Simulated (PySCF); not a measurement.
CF3O2S, charge -1, singlet, geometry from GFN2-xTB (a state made from the parent by changing its charge) (in this run its highest filled SCF level lies above zero, so its values depend strongly on the basis, on diffuse functions most of all); PBE/STO-3G (PySCF).

PySCF was given this input:
```python
from pyscf import gto, scf, dft

mol = gto.M(
    atom='''
O     1.39666609   -1.43255648    0.08775083
S     1.15542731   -0.06581208   -0.39535671
O     1.67724716    0.97336227    0.50318587
C    -0.86985186    0.10259734   -0.00628660
F    -1.24095312   -0.09853008    1.27677367
F    -1.35886960    1.33062000   -0.34668808
F    -1.60673638   -0.77531624   -0.74831521
''',
    basis='sto-3g',
    charge=-1,
    verbose=4,
    symmetry=True,
)

mf = dft.RKS(mol)
mf.xc = 'pbe'
mf.kernel()
mf.analyze()
```

What the program printed (banner, timings and long lists left out):

```
PySCF version 2.14.0

[INPUT] verbose = 4
[INPUT] num. atoms = 7
[INPUT] num. electrons = 66
[INPUT] charge = -1
[INPUT] spin (= nelec alpha-beta = 2S) = 0
[INPUT] symmetry True subgroup None
[INPUT] Mole.unit = angstrom
[INPUT] Symbol           X                Y                Z      unit          X                Y                Z       unit  Magmom
[...]
nuclear repulsion = 417.829850870878
point group symmetry = C1
symmetry origin: [0. 0. 0.]
symmetry axis x: [1. 0. 0.]
symmetry axis y: [0. 1. 0.]
symmetry axis z: [0. 0. 1.]
num. orbitals of irrep A = 39
number of shells = 23
number of NR pGTOs = 117
number of NR cGTOs = 39
basis = sto-3g
ecp = {}

******** <class 'pyscf.dft.rks.RKS'> ********
method = RKS
initial guess = minao
damping factor = 0
level_shift factor = 0
DIIS = <class 'pyscf.scf.diis.CDIIS'>
diis_start_cycle = 1
diis_space = 8
diis_damp = 0
SCF conv_tol = 1e-09
SCF conv_tol_grad = None
SCF max_cycles = 50
direct_scf = True
direct_scf_tol = 1e-13
XC library pyscf.dft.libxc version 7.1.2
    S. Lehtola, C. Steigemann, M. J. T. Oliveira, and M. A. L. Marques,  SoftwareX 7, 1–5 (2018)
XC functionals = pbe
    J. P. Perdew, K. Burke, and M. Ernzerhof,  Phys. Rev. Lett. 77, 3865 (1996)
    J. P. Perdew, K. Burke, and M. Ernzerhof,  Phys. Rev. Lett. 78, 1396 (1997)
    J. P. Perdew, K. Burke, and M. Ernzerhof,  Phys. Rev. Lett. 77, 3865 (1996)
    J. P. Perdew, K. Burke, and M. Ernzerhof,  Phys. Rev. Lett. 78, 1396 (1997)
radial grids:
    Treutler-Ahlrichs [JCP 102, 346 (1995); DOI:10.1063/1.469408] (M4) radial grids

becke partition: Becke, JCP 88, 2547 (1988); DOI:10.1063/1.454033
pruning grids: <function nwchem_prune>
grids dens level: 3
symmetrized grids: True
atomic radii adjust function: <function treutler_atomic_radii_adjust>
small_rho_cutoff = 0
Set gradient conv threshold to 3.16228e-05
Initial guess from minao.
tot grids = 103952
init E= -875.299514657974
[...]
cycle= 1 E= -873.438460780196  delta_E= 1.86  |g|= 1.14  |ddm|= 4.11
[...]
cycle= 2 E= -855.558965901985  delta_E= 17.9  |g|= 3.55  |ddm|= 9.68
[...]
cycle= 3 E= -863.808287753667  delta_E= -8.25  |g|= 3.04  |ddm|= 11.4
[...]
cycle= 4 E= -873.760111161913  delta_E= -9.95  |g|= 0.541  |ddm|=    8
[...]
cycle= 5 E= -873.937378922259  delta_E= -0.177  |g|= 0.197  |ddm|= 1.81
[...]
cycle= 6 E= -873.930683347061  delta_E= 0.0067  |g|= 0.202  |ddm|= 0.813
[...]
cycle= 7 E= -873.951419580954  delta_E= -0.0207  |g|= 0.0517  |ddm|= 0.438
[...]
cycle= 8 E= -873.950566819144  delta_E= 0.000853  |g|= 0.0649  |ddm|= 0.0947
[...]
cycle= 9 E= -873.952076183917  delta_E= -0.00151  |g|= 0.0391  |ddm|= 0.116
[...]
cycle= 10 E= -873.95273929251  delta_E= -0.000663  |g|= 0.00171  |ddm|= 0.0899
[...]
cycle= 11 E= -873.952740446741  delta_E= -1.15e-06  |g|= 0.000174  |ddm|= 0.00386
[...]
cycle= 12 E= -873.952740455833  delta_E= -9.09e-09  |g|= 7.41e-05  |ddm|= 0.00047
[...]
cycle= 13 E= -873.952740458448  delta_E= -2.62e-09  |g|= 1.72e-05  |ddm|= 0.000203
[...]
cycle= 14 E= -873.952740458539  delta_E= -9.07e-11  |g|= 6.67e-06  |ddm|= 4.26e-05
[...]
Extra cycle  E= -873.952740458442  delta_E= 9.71e-11  |g|= 1.44e-05  |ddm|= 6.52e-05
converged SCF energy = -873.952740458442
**** SCF Summaries ****
Total Energy =                        -873.952740458441781
Nuclear Repulsion Energy =             417.829850870877976
One-electron Energy =                -2068.463805164924906
Two-electron Energy =                  776.681213835605149
Two-electron Coulomb Energy =          856.982312250241989
DFT Exchange-Correlation Energy =      -80.301098414636783
HOMO-LUMO gap [eV] =                     3.521503894342851
**** MO energy ****
[...]
 ** Mulliken pop on meta-lowdin orthogonal AOs  **
 ** Mulliken pop  **
[...]
 ** Mulliken atomic charges  **
charge of    0O =     -0.56644
charge of    1S =      0.57280
charge of    2O =     -0.56647
charge of    3C =     -0.07567
charge of    4F =     -0.10980
charge of    5F =     -0.12693
charge of    6F =     -0.12748

WARN: System has nonzero charge -1; the dipole moment is origin-dependent.
Location of origin: [0. 0. 0.]

Dipole moment(X, Y, Z, Debye): -2.94794,  0.59007, -1.43060
```
